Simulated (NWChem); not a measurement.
System: BH₅S; SMILES of its parts B.S

NWChem input:

```
start job
memory heap 200 mb stack 900 mb global 1100 mb
geometry units angstroms noautosym nocenter noautoz
  B     -0.000234    -1.459283     0.007726
  H      1.014283    -1.673492     0.620853
  H     -1.018787    -1.673096     0.614280
  H      0.003499    -1.737669    -1.160703
  S     -0.000018     0.612592     0.059784
  H      0.983973     0.957951    -0.799299
  H     -0.978295     0.958292    -0.805659
end
basis spherical
  * library 6-31+g*
end
dft
  xc pbe0
  iterations 150
end
property
  response 1 0.0
end
task dft property
```

Coordinates come from a B3LYP/6-31G* (spherical d) optimisation.

Static field.

Problem. Give the results of this calculation. (PBE0/6-31+G* (spherical d).) Quantities: isotropic polarisability (bohr³); anisotropy (bohr³).

Solution. 
```json
{
 "isotropic polarisability (bohr³)": "36.8",
 "anisotropy (bohr³)": "11.1"
}
```
